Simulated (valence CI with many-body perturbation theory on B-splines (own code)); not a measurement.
# Md51+: calculated level list

Calculated by relativistic CI+MBPT: four valence electrons over a frozen Dirac-Fock core [Kr] 4d10, radial functions for each j: 8 s, 8 p, 9 d, 9 f, 6 g, 3 h, 2 i, with the one-electron correlation potential Σ1, the two-electron term Σ2, the three-electron term Σ3, Breit, model QED; selected CI, second order for the rest (own B-spline code, finite nucleus).

No measured spectrum was set against this ion. As an estimate, large intervals hold to a few tenths of a per cent, small ones and those within an open d or f shell to about a per cent. Core correlation moves these levels by up to 12000 cm⁻¹, and in measured spectra 5 to 20 % of such shifts remained as error; rates that hang on mixing are uncertain with them. Only levels of the ground parity were solved; by the run's estimate the other parity begins above the list, which can be wrong where configurations are misplaced.

Levels 1 to 45 of 62, with energies above the lowest level, (4f5/2^4) J=4. "Leading %" is the weight of the configuration and term that name the level; weights of strongly mixed levels are sums over their largest components and can fall short. In the jj column 3d3/2^4 stands for four electrons in 3d with j = 3/2. Lifetimes count E1, E2, E3, M1 and M2 decay at the calculated energies, and are blank where another channel may lead or the interval is too uncertain; long ones can be off by a factor of two.

| No. | Configuration | Term | J | E (cm⁻¹) | Leading % | Second component | Lifetime | Leading jj |
| --- | --- | --- | --- | --- | --- | --- | --- | --- |
| 1 | 4f⁴ | ³H | 4 | 0 | 39 | 39 % 4f⁴ ⁵I |  | 4f5/2^4 (95 %) |
| 2 | 4f⁴ | ³F | 2 | 51088 | 38 | 17 % 4f⁴ ³D | 26.8 s | 4f5/2^4 (98 %) |
| 3 | 4f⁴ | ³P | 0 | 160670 | 59 | 28 % 4f⁴ ⁵D | 132 ms | 4f5/2^4 (97 %) |
| 4 | 4f⁴ | ⁵I | 5 | 164850 | 68 | 26 % 4f⁴ ³H | 6.19 μs | 4f5/2^3 4f7/2 (96 %) |
| 5 | 4f⁴ | ⁵I | 4 | 194870 | 35 | 19 % 4f⁴ ³G | 7.63 μs | 4f5/2^3 4f7/2 (94 %) |
| 6 | 4f⁴ | ⁵F | 1 | 206700 | 59 | 34 % 4f⁴ ³D | 13.4 μs | 4f5/2^3 4f7/2 (99 %) |
| 7 | 4f⁴ | ³K | 6 | 210180 | 42 | 29 % 4f⁴ ⁵I | 515 μs | 4f5/2^3 4f7/2 (92 %) |
| 8 | 4f⁴ | ³L | 7 | 218560 | 37 | 34 % 4f⁴ ³K | 117 ms | 4f5/2^3 4f7/2 (96 %) |
| 9 | 4f⁴ | ³G | 3 | 220860 | 45 | 23 % 4f⁴ ⁵F | 18.5 μs | 4f5/2^3 4f7/2 (99 %) |
| 10 | 4f⁴ | ³M | 8 | 224050 | 33 | 26 % 4f⁴ ¹L | 755 ms | 4f5/2^3 4f7/2 (98 %) |
| 11 | 4f⁴ | ⁵G | 2 | 224370 | 40 | 16 % 4f⁴ ³D | 14.2 μs | 4f5/2^3 4f7/2 (98 %) |
| 12 | 4f⁴ | ⁵G | 3 | 231010 | 38 | 31 % 4f⁴ ³F | 6.01 μs | 4f5/2^3 4f7/2 (99 %) |
| 13 | 4f⁴ | ³P | 2 | 242710 | 30 | 20 % 4f⁴ ⁵S | 37.8 μs | 4f5/2^3 4f7/2 (96 %) |
| 14 | 4f⁴ | ³G | 5 | 262510 | 24 | 24 % 4f⁴ ³I | 62.9 μs | 4f5/2^3 4f7/2 (95 %) |
| 15 | 4f⁴ | ³F | 4 | 292940 | 28 | 24 % 4f⁴ ¹G | 91.2 μs | 4f5/2^3 4f7/2 (94 %) |
| 16 | 4f⁴ | ⁵D | 1 | 315960 | 60 | 40 % 4f⁴ ³P | 9.42 μs | 4f5/2^3 4f7/2 (98 %) |
| 17 | 4f⁴ | ⁵G | 4 | 336020 | 23 | 19 % 4f⁴ ³H | 41.0 μs | 4f5/2^3 4f7/2 (84 %) |
| 18 | 4f⁴ | ³H | 6 | 341480 | 31 | 23 % 4f⁴ ¹I | 113 μs | 4f5/2^3 4f7/2 (91 %) |
| 19 | 4f⁴ | ⁵I | 6 | 359200 | 56 | 29 % 4f⁴ ³K | 3.34 μs | 4f5/2^2 4f7/2^2 (92 %) |
| 20 | 4f⁴ | ³G | 5 | 362820 | 26 | 22 % 4f⁴ ³H | 57.9 μs | 4f5/2^3 4f7/2 (78 %) |
| 21 | 4f⁴ | ⁵D | 2 | 365710 | 37 | 15 % 4f⁴ ³F | 41.7 μs | 4f5/2^3 4f7/2 (80 %) |
| 22 | 4f⁴ | ³F | 3 | 366060 | 25 | 24 % 4f⁴ ⁵D | 79.8 μs | 4f5/2^3 4f7/2 (84 %) |
| 23 | 4f⁴ | ⁵I | 7 | 383500 | 49 | 34 % 4f⁴ ³L | 6.25 μs | 4f5/2^2 4f7/2^2 (93 %) |
| 24 | 4f⁴ | ³M | 8 | 395220 | 39 | 31 % 4f⁴ ³K | 7.06 μs | 4f5/2^2 4f7/2^2 (95 %) |
| 25 | 4f⁴ | ³H | 4 | 401810 | 27 | 20 % 4f⁴ ⁵F | 3.16 μs | 4f5/2^2 4f7/2^2 (96 %) |
| 26 | 4f⁴ | ³G | 5 | 405600 | 18 | 18 % 4f⁴ ⁵I | 4.31 μs | 4f5/2^2 4f7/2^2 (92 %) |
| 27 | 4f⁴ | ⁵F | 2 | 410010 | 57 | 32 % 4f⁴ ¹D | 3.96 μs | 4f5/2^2 4f7/2^2 (98 %) |
| 28 | 4f⁴ | ³G | 3 | 413240 | 44 | 27 % 4f⁴ ⁵F | 4.34 μs | 4f5/2^2 4f7/2^2 (98 %) |
| 29 | 4f⁴ | ³P | 1 | 423020 | 62 | 25 % 4f⁴ ⁵F |  | 4f5/2^2 4f7/2^2 (98 %) |
| 30 | 4f⁴ | ⁵S | 2 | 426780 | 40 | 22 % 4f⁴ ¹D | 4.91 μs | 4f5/2^2 4f7/2^2 (92 %) |
| 31 | 4f⁴ | ³M | 9 | 428830 | 73 | 27 % 4f⁴ ³L | 9.30 μs | 4f5/2^2 4f7/2^2 (100 %) |
| 32 | 4f⁴ | ³L | 8 | 432920 | 60 | 34 % 4f⁴ ¹L | 18.4 μs | 4f5/2^2 4f7/2^2 (98 %) |
| 33 | 4f⁴ | ³F | 4 | 436440 | 44 | 18 % 4f⁴ ⁵F | 6.87 μs | 4f5/2^2 4f7/2^2 (96 %) |
| 34 | 4f⁴ | ³P | 0 | 442480 | 90 | 9 % 4f⁴ ⁵D | 16.8 μs | 4f5/2^2 4f7/2^2 (98 %) |
| 35 | 4f⁴ | ³H | 5 | 444420 | 40 | 24 % 4f⁴ ³I | 8.86 μs | 4f5/2^2 4f7/2^2 (93 %) |
| 36 | 4f⁴ | ³I | 6 | 446340 | 49 | 30 % 4f⁴ ³H | 10.9 μs | 4f5/2^2 4f7/2^2 (97 %) |
| 37 | 4f⁴ | ³F | 2 | 446630 | 39 | 28 % 4f⁴ ⁵G | 4.16 μs | 4f5/2^2 4f7/2^2 (98 %) |
| 38 | 4f⁴ | ⁵G | 4 | 456440 | 28 | 19 % 4f⁴ ¹G | 4.37 μs | 4f5/2^2 4f7/2^2 (84 %) |
| 39 | 4f⁴ | ³D | 3 | 457140 | 38 | 37 % 4f⁴ ³F | 9.81 μs | 4f5/2^2 4f7/2^2 (91 %) |
| 40 | 4f⁴ | ³I | 7 | 457250 | 38 | 32 % 4f⁴ ¹K |  | 4f5/2^2 4f7/2^2 (96 %) |
| 41 | 4f⁴ | ¹I | 6 | 464280 | 33 | 31 % 4f⁴ ³H | 12.3 μs | 4f5/2^2 4f7/2^2 (91 %) |
| 42 | 4f⁴ | ¹N | 10 | 475380 | 54 | 46 % 4f⁴ ³M | 1.21 ms | 4f5/2^2 4f7/2^2 (97 %) |
| 43 | 4f⁴ | ³H | 4 | 485120 | 39 | 27 % 4f⁴ ³F | 7.32 μs | 4f5/2^2 4f7/2^2 (98 %) |
| 44 | 4f⁴ | ³K | 6 | 491900 | 40 | 32 % 4f⁴ ⁵G | 8.84 μs | 4f5/2^2 4f7/2^2 (94 %) |
| 45 | 4f⁴ | ³I | 5 | 492850 | 28 | 25 % 4f⁴ ³H |  | 4f5/2^2 4f7/2^2 (86 %) |

Where two levels of one J and parity lie close, their mixing, g and order are uncertain.

The ionisation energy to 4f³ ⁴I°9/2 of the next ion comes out as 2829.5 eV (NIST: 2760 ± 140 eV (theoretical)). All 62 levels together are meant to be complete up to 606160 cm⁻¹.

Time and hardware: the calculation behind this took 4.2 min of wall time on one thread of Arm Neoverse V1. The host was shared with other jobs.
